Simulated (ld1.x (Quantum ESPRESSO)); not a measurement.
**Transferability test, PAW potential for Es**

ld1.x (Quantum ESPRESSO) 7.5 input, shortened:

```
&input
   title='Es', zed=99., rel=2, dft='PBE', iswitch=3,
   config='[Rn] 5f10 6d1 7s2 7p0', rel_dist='average'
 /
 &inputp
   pseudotype=3, lpaw=.true., tm=.true., lloc=-1, rcloc=2.30,
   nlcc=.true., new_core_ps=.true., rcore=1.60,
   which_augfun='GAUSS', rmatch_augfun=1.70
 /
6
6S  1  0   2.00   0.00  1.60  1.95  0.0
7S  2  0   2.00   0.00  1.60  1.95  0.0
6P  2  1   6.00   0.00  2.85  3.00  0.0
7P  3  1   0.00   0.00  2.85  3.00  0.0
6D  3  2   1.00   0.00  2.75  3.45  0.0
6D  3  2   0.00   0.40  2.75  3.45  0.0
 &test
   configts(1)='6s2 6p6 6d1 7s2 7p0'
 /
```

Open shells are filled in proportion to 2j + 1 (rel_dist='average').

Energies are relative to the spin-unpolarised reference configuration 6s2 6p6 6d1 7s2 7p0; without spin polarisation the order of configurations can differ from experiment. Not all tests gave a result: test run stopped at test 5 of 7 (negative norm?). The frozen-core shift is the all-electron ΔE with the core orbitals held at their reference shape minus the fully relaxed ΔE.

```
valence configuration  charge  ΔE all-electron (eV)  error AE − PS (meV)  frozen-core shift (meV)
  6s2 6p6 6d1 7s0 7p0      +2                20.900                  -40                      +50
  6s2 6p6 6d0 7s0 7p0      +3                39.813                 -204                     +274
  6s2 6p6 6d2 7s1 7p0       0                 3.091                 +3.8                     +3.6
```

Question: What are ΔE and the potential's error for 6s2 6p6 6d1 7s1 7p0?

Answer: ΔE = 7.496 eV all-electron; the error (AE − PS) is -5.5 meV.

These tests converged, but a pseudo level misses the all-electron one widely, so the file describes the atom poorly there or has found another state: 6s2 6p6 6d1 7s0 7p0: empty 7p by 6.8 eV.

The ghost test of this file was not conclusive.

Run time: the calculation behind this took 4.8 s of wall time on one thread (processor not recorded).
